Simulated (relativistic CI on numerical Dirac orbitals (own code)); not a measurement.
# Slater and spin-orbit integrals, Po⁴²⁺

Computed by Dirac-Coulomb-Breit CI, orbitals from a KLI potential per configuration, model QED, unscaled Slater integrals (own radial code, finite nucleus).

Slater integrals F^k, G^k are unscaled and averaged over j, outside the closed core [Ar] 3d10; ζ comes from projecting the Hamiltonian with its Breit term on Σ l·s of the shell.

- 4s²4p⁶4d⁶: F^2(4d,4d) = 280750, F^4(4d,4d) = 191200, ζ(4d) = 112850 cm⁻¹; <r>(4d) = 0.3564, <r^2>(4d) = 0.1453 (bohr units).
- 4s²4p⁶4d⁵4f: F^2(4d,4d) = 280590, F^4(4d,4d) = 191090, ζ(4d) = 112730, F^2(4d,4f) = 283120, F^4(4d,4f) = 183950, G^1(4d,4f) = 283370, G^3(4d,4f) = 197880, G^5(4d,4f) = 146160, ζ(4f) = 21836 cm⁻¹; <r>(4d) = 0.3567, <r^2>(4d) = 0.1455, <r>(4f) = 0.3311, <r^2>(4f) = 0.1241 (bohr units).
- 4s²4p⁵4d⁷: ζ(4p) = 924610, F^2(4d,4d) = 280680, F^4(4d,4d) = 191150, F^2(4p,4d) = 281360, G^1(4p,4d) = 347940, G^3(4p,4d) = 223010, ζ(4d) = 112480 cm⁻¹; <r>(4p) = 0.3553, <r^2>(4p) = 0.1432, <r>(4d) = 0.3565, <r^2>(4d) = 0.1454 (bohr units).

Q: Give the Racah parameters of the d shell in 4s²4p⁶4d⁶.

A: B = F²/49 − 5F⁴/441 = 3562 cm⁻¹ and C = 35F⁴/441 = 15175 cm⁻¹.

Averages of the first 10 configurations, taken without configuration mixing, which lowers the lowest level and can move excited configurations by several eV; other configurations of the list can lie among them:

```csv
Configuration,Parity,States,Average energy above the lowest level (eV)
4s²4p⁶4d⁶,even,210,61.5
4s²4p⁶4d⁵4f,odd,3528,326.4
4s²4p⁵4d⁷,odd,720,355.2
4s²4p⁴4d⁸,even,675,652.6
4s4p⁶4d⁷,even,240,610.1
4s4p⁶4d⁶4f,odd,5880,872.4
4p⁶4d⁸,even,45,1164.1
4s4p⁵4d⁸,odd,540,901.9
4s²4p⁶4d⁵5s,even,504,709.1
4s²4p⁶4d⁵5d,even,2520,946.4
```

Run time: the run behind this took 1.5 s of wall time on one thread (processor not recorded).
